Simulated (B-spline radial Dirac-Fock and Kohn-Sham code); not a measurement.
Model: independent-particle radiative and Coulomb Auger rates from relativistic LDA hole-state orbitals, with Dirac-Fock energies. Program: a radial B-spline solver.

**Question.** A single inner-shell vacancy in a neutral atom gives this computed emission spectrum. Which element, which hole, and which lines?

```tsv
energy (eV)	relative intensity
18339.4	2.8
20621.8	100.0
23286.9	0.8
24111.9	23.7
24569.7	0.2
24686.1	0.2
24966.6	5.1
```

**Answer.** Californium (Z = 98), hole in L2 (2p1/2). In order of rising energy the lines are Lη (L2-M1), Lβ1 (L2-M4), Lγ5 (L2-N1), Lγ1 (L2-N4), L2-N6, L2-O1, Lγ6 (L2-O4).
